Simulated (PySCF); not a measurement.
Compound: C4H7F3GeS.
Geometry (PBE0-D3(BJ)/def2-SVP, Å), atoms numbered from 1 in this order:
```xyz
16
C4H7F3GeS angstrom
F      3.852    0.092    0.833
C      2.708    0.059    0.160
F      2.792   -0.899   -0.766
F      2.585    1.213   -0.500
S      1.363   -0.232    1.328
C     -0.026   -0.384    0.149
C     -1.313   -0.834    0.868
Ge    -2.320    0.167   -0.516
C     -0.481    0.893   -0.581
H      0.268   -1.151   -0.585
H     -1.435   -0.314    1.833
H     -1.425   -1.915    1.025
H     -3.466    1.087   -0.061
H     -2.742   -0.671   -1.734
H     -0.414    1.770    0.081
H      0.034    1.118   -1.524
```

All values: PBE0/pcSseg-1 (PySCF, non-relativistic), on one gas-phase PBE0-D3(BJ)/def2-SVP geometry that isn't relaxed in the solvent. The solvent is an IEF-PCM continuum (cavity from Bondi-type radii × 1.2). The model holds no explicit solvent molecules, cavitation or dispersion. Spin–orbit coupling is left out although an atom past zinc is present.

| run | E − E(gas) (kJ/mol) | HOMO (eV) | HOMO–LUMO gap (eV) | dipole (D) |
| --- | --- | --- | --- | --- |
| gas | 0.00 | -7.33 | 7.19 | 2.67 |
| P | -5.15 | -7.31 | 7.27 | 2.98 |
| Q | -11.06 | -7.32 | 7.35 | 3.31 |

Question: The runs were made in benzene and dimethylsulfoxide. Which run belongs to which solvent?

Answer: P = benzene, Q = dimethylsulfoxide. The dielectric constants are 2.271 (benzene), 46.83 (dimethylsulfoxide), and the energy falls further as ε rises. In this model the ground state sees the solvent through ε alone.

Question: How constant is the ratio of the lowering to (ε − 1)/(2ε + 1)?

Answer: 
```tsv
solvent	(ε − 1)/(2ε + 1)	E − E(gas) (kJ/mol)	ratio (kJ/mol)	polarisation term (kJ/mol)
benzene	0.229	-5.15	-22.5	-5.43
dimethylsulfoxide	0.484	-11.06	-22.8	-12.38
```

The ratio changes by +1.7 % in size from benzene to dimethylsulfoxide. The polarisation term is half the interaction of the solute with the induced surface charges.

Cost: 3 timed runs behind this (PBE0/pcSseg-1 NMR shielding; inputs of 16 atoms) took 90 s to 1.8 min of wall time each, on one thread of Intel Xeon at 2.5 GHz. The hosts were shared with other jobs.
